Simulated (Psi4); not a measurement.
Pair of molecules, SMILES [SiH4] with SMILES C[SiH3], pulled apart as rigid monomers along the line of their centres of mass from the B3LYP-D3(BJ)/def2-TZVP minimum (SMILES order as in the coordinates).
Starting geometry (charge 0, multiplicity 1):
```csv
atom,x (Å),y (Å),z (Å)
Si,0.0159,-0.3016,0.1916
H,-1.1782,-0.1975,1.0594
H,-0.3660,-0.0324,-1.2129
H,0.5767,-1.6682,0.2968
H,1.0314,0.6802,0.6308
C,0.8306,-0.7578,4.0304
Si,-0.3862,0.6489,4.2790
H,0.6484,-1.2809,3.0905
H,0.7450,-1.4867,4.8385
H,1.8570,-0.3870,4.0174
H,-0.2172,1.6848,3.2325
H,-0.1710,1.2853,5.6018
H,-1.7813,0.1495,4.2222
```

Calculation: SAPT0/jun-cc-pV(D+d)Z (Psi4).

```csv
Si1···H8 (Å),electrostatics (kcal/mol),exchange (kcal/mol),induction (kcal/mol),dispersion (kcal/mol),total
2.85,-1.44,5.28,-0.61,-2.54,0.69
3.12,-0.48,2.05,-0.23,-1.55,-0.20
3.54,(withheld),0.48,-0.06,-0.77,(withheld)
4.27,0.03,0.04,-0.01,-0.27,-0.21
5.46,0.01,0.00,0.00,(withheld),(withheld)
```

Q: What belongs in the gaps?

A: 
- 5.46, dispersion (kcal/mol): -0.07
- 3.54, electrostatics (kcal/mol): -0.05
- 5.46, total: -0.06
- 3.54, total: -0.39
